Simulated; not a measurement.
Reactions of `O=C[SiH2][SiH2][SiH3]`.

Calculated with an electronic-structure code (gas phase, PBE0-D4/def2-TZVP geometries, no zero-point term in ΔE). CCSD(T)/CBS adds triple-zeta CCSD(T) − MP2 to the extrapolated MP2 energy (def2 sets, frozen cores). This one scheme is used for every species, atoms too. DFT in def2-TZVPP. B3LYP here is the variant with VWN-RPA as its local correlation; programs differ in this. Open shells (•) are unrestricted, without spin–orbit coupling. Spin–orbit coupling would lower the free atoms: a little for C, O, Si. def2 core potentials past Kr. For Ga, Ge, In outer-core shells are correlated without core-valence functions, so the limit isn't a true one: a few kJ/mol of doubt a bond, and 10 to 20 or more in all where bonds break to atoms. Scalar relativity is left out up to krypton. Each species was taken in one conformer, which may not be the lowest.

```json
{"reaction": "`O=C[SiH2][SiH2][SiH3]` + `C[S][Zn][OH]` → `O=C[SiH2][Zn][OH]` + `CS[SiH2][SiH3]`", "CCSD(T)/CBS(def2) (eV)": "-0.02"}
{"reaction": "`O=C[SiH2][SiH2][SiH3]` + `BS` → `BS[SiH2][SiH2][SiH3]` + `C=O`", "CCSD(T)/CBS(def2) (eV)": "-0.72"}
{"reaction": "`O=C[SiH2][SiH2][SiH3]` + NH₃ → `N[SiH2]C=O` + `[SiH3][SiH3]`", "CCSD(T)/CBS(def2) (eV)": "-0.38"}
{"reaction": "`O=C[SiH2][SiH2][SiH3]` → C• + 8 H• + O• + 3 Si•", "CCSD(T)/CBS(def2) (eV)": "?"}
{"reaction": "`O=C[SiH2][SiH2][SiH3]` + H–F → `O=C[SiH2]F` + `[SiH3][SiH3]`", "CCSD(T)/CBS(def2) (eV)": "-1.17"}
{"reaction": "`O=C[SiH2][SiH2][SiH3]` + `[CH3][Ga]([F])[SH]` → `[CH3][Ga]([SiH3])[SH]` + `O=C[SiH2][SiH2]F`", "CCSD(T)/CBS(def2) (eV)": "-0.36"}
{"reaction": "`O=C[SiH2][SiH2][SiH3]` + `[AlH3]` → `O=C[SiH2][SiH2][AlH2]` + SiH₄", "CCSD(T)/CBS(def2) (eV)": "-0.08"}
{"reaction": "`O=C[SiH2][SiH2][SiH3]` + `[GaH2][GeH3]` → `[SiH3][SiH2][SiH2][GeH3]` + `O=[CH][GaH2]`", "CCSD(T)/CBS(def2) (eV)": "?"}
{"reaction": "`O=C[SiH2][SiH2][SiH3]` + `[SiH3][O][InH2]` → `O=C[SiH2]O[SiH3]` + `[SiH3][SiH2][InH2]`", "CCSD(T)/CBS(def2) (eV)": "?"}
{"reaction": "`O=C[SiH2][SiH2][SiH3]` + `CB(F)F` → `O=CCB(F)F` + `[SiH3][SiH2][SiH3]`", "CCSD(T)/CBS(def2) (eV)": "0.01"}
```

Q: Fill in the missing values. (Estimate.)

A: The calculation gave: `O=C[SiH2][SiH2][SiH3]` → C• + 8 H• + O• + 3 Si•: +43.59 eV; `O=C[SiH2][SiH2][SiH3]` + `[GaH2][GeH3]` → `[SiH3][SiH2][SiH2][GeH3]` + `O=[CH][GaH2]`: +0.20 eV; `O=C[SiH2][SiH2][SiH3]` + `[SiH3][O][InH2]` → `O=C[SiH2]O[SiH3]` + `[SiH3][SiH2][InH2]`: -0.76 eV.

Largest T1 diagnostic: 0.017, for `O=C[SiH2][Zn][OH]`.

Wall-clock times of runs on species here (2 to 14 atoms): PBE0-D4/def2-TZVPP single point (27 runs), 0.15 to 6 s each; PBE0-D4/def2-TZVP relaxation (27 runs), 0.76 s to 2.9 min each; PBE0-D4/def2-TZVP vibrational analysis (18 runs), 1.2 s to 5.1 min each; CCSD(T)/def2-TZVPP single point (25 runs), 0.25 s to 9 min each. They ran on 2 to 8 threads of various AMD EPYC, Arm Neoverse and Intel Xeon processors (where recorded). Some hosts were shared, so the times are rough. The program was a development build.
